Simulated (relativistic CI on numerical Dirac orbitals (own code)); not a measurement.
**Radial parameters of Mc46+**

These numbers are calculated, not measured: Dirac-Coulomb-Breit CI, KLI orbitals optimised for each configuration, a model potential for QED, unscaled Slater integrals (own radial code, finite nucleus).

Slater integrals F^k, G^k are unscaled and averaged over j, outside the closed core [Kr] 4d10 4f14; ζ comes from projecting the Hamiltonian with its Breit term on Σ l·s of the shell.

- 5s²5p⁶5d: ζ(5d) = 158880 cm⁻¹; <r>(5d) = 0.4874, <r^2>(5d) = 0.2678 (bohr units).
- 5s²5p⁶5f: ζ(5f) = 31015 cm⁻¹; <r>(5f) = 0.5012, <r^2>(5f) = 0.2852 (bohr units).
- 5s²5p⁵5d²: ζ(5p) = 1.6722e+06, F^2(5d,5d) = 210650, F^4(5d,5d) = 146240, F^2(5p,5d) = 215790, G^1(5p,5d) = 261740, G^3(5p,5d) = 168050, ζ(5d) = 159420 cm⁻¹; <r>(5p) = 0.4511, <r^2>(5p) = 0.229, <r>(5d) = 0.4872, <r^2>(5d) = 0.2676 (bohr units).

Give the Racah parameters of the d shell in 5s²5p⁵5d².

B = F²/49 − 5F⁴/441 = 2641 cm⁻¹ and C = 35F⁴/441 = 11606 cm⁻¹.

Averages of the first 10 configurations, taken without configuration mixing, which lowers the lowest level and can move excited configurations by several eV; other configurations of the list can lie among them:

```
Configuration  Parity  States  Average energy above the lowest level (eV)
     5s²5p⁶5d    even      10                                        31.0
     5s²5p⁶5f     odd      14                                       287.5
    5s²5p⁵5d²     odd     270                                       345.3
     5s²5p⁶5g    even      18                                       515.9
   5s²5p⁵5d5f    even     840                                       599.7
     5s²5p⁶6s    even       2                                       378.2
     5s5p⁶5d²    even      90                                       682.5
   5s²5p⁵5d5g     odd    1080                                       828.2
     5s²5p⁶6p     odd       6                                       533.9
    5s5p⁶5d5f     odd     280                                       937.5
```

Time and hardware: the run behind this took 1.9 s on one thread of Intel Xeon Platinum 8488C (Sapphire Rapids). The host was shared, so the time is rough.
